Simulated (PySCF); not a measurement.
The group X on allenyl-X is varied. Gas-phase values, no solvent. One relaxed conformer stands for each flexible species; it need not be the lowest. Strings in code marks are SMILES.

The vertical ionisation energy (Delta-SCF) from two functionals at the same geometries (PBE0-D3(BJ)/def2-TZVP), both in PySCF: PBE-D3(BJ)/def2-TZVP and ωB97X-D3(BJ)/def2-TZVP. Delta-SCF ions had no search for a lower state. 

| species | PBE-D3(BJ)/def2-TZVP (eV) | ωB97X-D3(BJ)/def2-TZVP (eV) |
|---|---|---|
| X = ethyl | 9.16 | 9.41 |
| X = bromo | 9.17 | 9.56 |
| X = mercapto | 8.39 | 8.67 |
| X = AlH2 | 9.03 | 9.41 |

Over these rows, drawn at random from the members with no instability flagged (it was tested for open shells, ions and some series alone), PBE minus ωB97X-D3(BJ): mean -0.32 eV, from -0.39 eV to -0.25 eV.
